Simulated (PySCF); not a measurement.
Geometry (Å), atoms numbered from 1 in this order:
```xyz
16

Hf   -0.0953    0.3444   -1.4637
C     0.3101   -0.6715    0.7520
B     1.0351   -2.0276    0.7632
C    -1.1079   -0.4488    0.6750
C    -1.3524    0.9325    0.6516
C    -0.0941    1.6049    0.7304
C     0.9140    0.6314    0.8020
H     2.2402   -2.0624    0.8146
H     0.3933   -3.0488    0.7341
H    -1.8590   -1.2361    0.6152
H    -2.3251    1.4175    0.5706
H     0.0469    2.6858    0.7203
H     1.9857    0.8193    0.8594
Cl    2.1190    0.3380   -2.2508
Cl   -1.1291    2.2112   -2.4501
Cl   -1.1157   -1.5237   -2.4573
```

Geometry: PBE0-D3(BJ)/def2-SVP; GIAO shifts from PySCF 2.14, gas phase, scalar relativity only through the core potential, averaged over equivalent atoms.

At PBE0/pcSseg-1 (def2-TZVP on Hf) (244 basis functions, 85 s wall time on 1 thread of an Arm Neoverse V1, shared host):
| atoms | δ (ppm) |
| --- | --- |
| C4/C7 | 134.9 |
| C2 | 132.3 |
| C5/C6 | 126.4 |
| B3 | 69.4 |
| H10/H13 | 7.42 |
| H8/H9 | 7.13 |
| H11/H12 | 6.88 |
| Cl14/Cl15/Cl16 | 398.3 |

Chemical shifts δ = σref − σ; ¹³C (184.41 ppm), ¹H (31.27 ppm) against TMS; BF3·OEt2 for ¹¹B (100.73 ppm); ³⁵Cl (943.27 ppm) against HCl, all at this level.

Q: What do these become at B3LYP/pcSseg-1 (def2-TZVP on Hf)?

A: 
| atoms | δ at B3LYP/pcSseg-1 (def2-TZVP on Hf) | change |
| --- | --- | --- |
| C4/C7 | 135.9 | +1.0 |
| C2 | 134.3 | +2.0 |
| C5/C6 | 126.9 | +0.5 |
| B3 | 69.2 | -0.2 |
| H10/H13 | 7.30 | -0.12 |
| H8/H9 | 6.93 | -0.20 |
| H11/H12 | 6.76 | -0.12 |
| Cl14/Cl15/Cl16 | 411.1 | +12.8 |

Scale: ¹³C (σ = 179.24 ppm), ¹H (σ = 31.38 ppm) against TMS; ¹¹B (σ = 97.83 ppm) vs BF3·OEt2; ³⁵Cl (σ = 930.46 ppm) vs HCl (reference shieldings calculated alike).

The largest change is at Cl14/Cl15/Cl16 (chlorine bonded to Hf). Cost: 244 basis functions, 65 s wall time on 1 thread of an Arm Neoverse V1, shared host. The order of the carbon signals is the same at both levels.

Hf is described by an effective core potential, so it has no shielding of its own here; spin–orbit effects on the atoms bonded to it, which can be large, are absent, and the values of these neighbours are rough. A carbon bonded to boron is broadened by the quadrupolar boron nucleus and is often missing from a measured spectrum.
